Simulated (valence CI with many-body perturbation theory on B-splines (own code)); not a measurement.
**Bk⁹²⁺: calculated level list**

Method: configuration interaction combined with many-body perturbation theory (CI+MBPT): three valence electrons over a frozen Dirac-Fock core [He], a basis of 11 s, 11 p, 9 d, 7 f, 5 g, 2 h, 1 i functions for each j, with the one-electron correlation potential Σ1, the two-electron term Σ2, the three-electron term Σ3, Breit, model QED; selected CI, second order for the rest (own B-spline code, finite nucleus).

No measured spectrum was set against this ion. As an estimate, large intervals hold to a few tenths of a per cent, small ones and those within an open d or f shell to about a per cent.

Levels 46 to 90 of 119, with energies above the lowest level, (2s^2 2p1/2) J=1/2. "Leading %" is the weight of the configuration and term that name the level; weights of strongly mixed levels are sums over their largest components and can fall short. In the jj column 3d3/2^4 stands for four electrons in 3d with j = 3/2. Lifetimes count E1, E2, E3, M1 and M2 decay at the calculated energies, and are blank where another channel may lead or the interval is too uncertain; long ones can be off by a factor of two.

| No. | Configuration | Term | J | E (eV) | Leading % | Second component | Lifetime | g | Leading jj |
| --- | --- | --- | --- | --- | --- | --- | --- | --- | --- |
| 46 | 2s 2p 3s | 2P° | 1/2 | 26481 | 89 | 11 % 2s 2p 3s 4P° | 588 as | 0.815 | 2s 2p3/2 3s (100 %) |
| 47 | 2s 2p 3p | 2D | 5/2 | 26487 | 44 | 38 % 2s 2p 3p 4D | 578 as | 1.269 | 2s 2p3/2 3p1/2 (100 %) |
| 48 | 2s 2p 3p | 4P | 3/2 | 26490 | 45 | 27 % 2s 2p 3p 4S | 1.47 fs | 1.588 | 2s 2p3/2 3p1/2 (100 %) |
| 49 | 2s 2p 3s | 2P° | 3/2 | 26495 | 82 | 17 % 2s 2p 3s 4P° | 1.10 fs | 1.352 | 2s 2p3/2 3s (100 %) |
| 50 | 2s 2p 3p | 2P | 1/2 | 26619 | 46 | 22 % 2s 2p 3p 2S | 512 as | 1.257 | 2s 2p3/2 3p1/2 (99 %) |
| 51 | 2s 2p 3p | 2D | 3/2 | 26620 | 60 | 19 % 2s 2p 3p 2P | 772 as | 0.945 | 2s 2p3/2 3p1/2 (99 %) |
| 52 | 2p2 3s | 4P | 3/2 | 26796 | 88 | 9 % 2p2 3s 2P | 1.30 fs | 1.625 | 2p1/2 2p3/2 3s (100 %) |
| 53 | 2p2 3s | 2P | 1/2 | 26811 | 66 | 33 % 2p2 3s 4P | 660 as | 1.268 | 2p1/2 2p3/2 3s (99 %) |
| 54 | 2p2 3s | 2D | 5/2 | 26811 | 66 | 34 % 2p2 3s 4P | 1.19 fs | 1.270 | 2p1/2 2p3/2 3s (100 %) |
| 55 | 2p2 3s | 2D | 3/2 | 26823 | 64 | 35 % 2p2 3s 2P | 693 as | 0.913 | 2p1/2 2p3/2 3s (100 %) |
| 56 | 2p2 3p | 4P° | 1/2 | 26893 | 50 | 28 % 2p2 3p 4D° | 346 as | 1.712 | 2p1/2 2p3/2 3p1/2 (100 %) |
| 57 | 2p2 3p | 4D° | 3/2 | 26898 | 53 | 24 % 2p2 3p 2D° | 346 as | 1.092 | 2p1/2 2p3/2 3p1/2 (100 %) |
| 58 | 2p2 3p | 2F° | 5/2 | 26907 | 51 | 30 % 2p2 3p 2D° | 347 as | 1.003 | 2p1/2 2p3/2 3p1/2 (100 %) |
| 59 | 2p2 3p | 2P° | 3/2 | 26993 | 44 | 23 % 2p2 3p 2D° | 355 as | 1.269 | 2p1/2 2p3/2 3p1/2 (99 %) |
| 60 | 2s2 4s | 2S | 1/2 | 27749 | 98 |  | 1.28 fs | 1.980 | 2s^2 4s (98 %) |
| 61 | 2s2 4p | 2P° | 1/2 | 27803 | 98 |  | 2.26 fs | 0.644 | 2s^2 4p1/2 (98 %) |
| 62 | 2s 2p 3p | 4D | 7/2 | 28029 | 100 |  | 22.5 fs | 1.375 | 2s 2p3/2 3p3/2 (100 %) |
| 63 | 2s 2p 4s | 4P° | 1/2 | 28040 | 78 | 21 % 2s 2p 4s 2P° | 1.21 fs | 2.208 | 2s 2p1/2 4s (100 %) |
| 64 | 2s 2p 3p | 2P | 3/2 | 28047 | 55 | 32 % 2s 2p 3p 4S | 1.02 fs | 1.445 | 2s 2p3/2 3p3/2 (100 %) |
| 65 | 2s 2p 3p | 4P | 5/2 | 28074 | 53 | 42 % 2s 2p 3p 2D | 1.11 fs | 1.365 | 2s 2p3/2 3p3/2 (100 %) |
| 66 | 2s 2p 4s | 4P° | 3/2 | 28078 | 57 | 43 % 2s 2p 4s 2P° | 1.16 fs | 1.490 | 2s 2p1/2 4s (100 %) |
| 67 | 2s 2p 3p | 2S | 1/2 | 28080 | 40 | 34 % 2s 2p 3p 2P | 657 as | 1.213 | 2s 2p3/2 3p3/2 (86 %) |
| 68 | 2s 2p 4p | 4D | 1/2 | 28088 | 60 | 18 % 2s 2p 4p 2P | 1.12 fs | 0.451 | 2s 2p1/2 4p1/2 (87 %) |
| 69 | 2s 2p 4s | 2P° | 1/2 | 28090 | 88 | 11 % 2s 2p 4s 4P° | 1.36 fs | 0.772 | 2s 2p1/2 4s (100 %) |
| 70 | 2s 2p 4p | 4D | 3/2 | 28125 | 38 | 36 % 2s 2p 4p 2D | 871 as | 1.045 | 2s 2p1/2 4p1/2 (100 %) |
| 71 | 2s 2p 3d | 4D° | 5/2 | 28129 | 43 | 23 % 2s 2p 3d 2D° | 177 as | 1.187 | 2s 2p3/2 3d3/2 (100 %) |
| 72 | 2s 2p 3d | 2F° | 7/2 | 28139 | 48 | 42 % 2s 2p 3d 4F° | 189 as | 1.156 | 2s 2p3/2 3d3/2 (100 %) |
| 73 | 2s 2p 3d | 4D° | 3/2 | 28139 | 43 | 39 % 2s 2p 3d 4P° | 164 as | 1.279 | 2s 2p3/2 3d3/2 (100 %) |
| 74 | 2s 2p 4p | 4P | 1/2 | 28144 | 40 | 30 % 2s 2p 4p 2S | 1.35 fs | 1.718 | 2s 2p1/2 4p1/2 (97 %) |
| 75 | 2s 2p 3d | 4P° | 1/2 | 28150 | 81 | 16 % 2s 2p 3d 4D° | 183 as | 2.064 | 2s 2p3/2 3d3/2 (100 %) |
| 76 | 2s 2p 3p | 2D | 5/2 | 28174 | 70 | 17 % 2s 2p 3p 4D | 1.07 fs | 1.240 | 2s 2p3/2 3p3/2 (100 %) |
| 77 | 2s 2p 3p | 2P | 3/2 | 28202 | 56 | 29 % 2s 2p 3p 2D | 1.16 fs | 1.209 | 2s 2p3/2 3p3/2 (100 %) |
| 78 | 2s 2p 3p | 2S | 1/2 | 28211 | 58 | 20 % 2s 2p 3p 2P | 3.91 fs | 1.708 | 2s 2p3/2 3p3/2 (98 %) |
| 79 | 2s 2p 3d | 2D° | 3/2 | 28264 | 61 | 13 % 2s 2p 3d 4F° | 162 as | 0.881 | 2s 2p3/2 3d3/2 (99 %) |
| 80 | 2s 2p 3d | 2F° | 5/2 | 28266 | 67 | 16 % 2s 2p 3d 4F° | 183 as | 0.905 | 2s 2p3/2 3d3/2 (99 %) |
| 81 | 2s 2p 3d | 2P° | 1/2 | 28284 | 72 | 23 % 2s 2p 3d 4D° | 158 as | 0.594 | 2s 2p3/2 3d3/2 (100 %) |
| 82 | 2s2 4p | 2P° | 3/2 | 28456 | 98 |  | 4.78 fs | 1.317 | 2s^2 4p3/2 (98 %) |
| 83 | 2p2 3p | 4D° | 5/2 | 28472 | 51 | 34 % 2p2 3p 4P° | 743 as | 1.383 | 2p1/2 2p3/2 3p3/2 (98 %) |
| 84 | 2s 2p 3d | 4F° | 9/2 | 28474 | 100 |  | 385 fs | 1.287 | 2s 2p3/2 3d5/2 (100 %) |
| 85 | 2p2 3p | 2P° | 1/2 | 28477 | 38 | 29 % 2p2 3p 4P° | 781 as | 1.522 | 2p1/2 2p3/2 3p3/2 (98 %) |
| 86 | 2p2 3p | 2D° | 3/2 | 28479 | 49 | 17 % 2p2 3p 2P° | 763 as | 1.075 | 2p1/2 2p3/2 3p3/2 (92 %) |
| 87 | 2p2 3p | 2F° | 7/2 | 28482 | 60 | 31 % 2p2 3p 4D° | 696 as | 1.188 | 2p1/2 2p3/2 3p3/2 (92 %) |
| 88 | 2s2 4d | 2D | 3/2 | 28487 | 98 |  | 393 as | 0.784 | 2s^2 4d3/2 (98 %) |
| 89 | 2s 2p 3d | 2D° | 5/2 | 28506 | 34 | 26 % 2s 2p 3d 4P° | 257 as | 1.264 | 2s 2p3/2 3d5/2 (82 %) |
| 90 | 2s 2p 3d | 4D° | 7/2 | 28518 | 55 | 32 % 2s 2p 3d 2F° | 155 as | 1.264 | 2s 2p3/2 3d5/2 (92 %) |

The calculation behind this took 1.9 min (wall time) on one thread of Arm Neoverse V2. The host was shared with other jobs, which can slow a run.
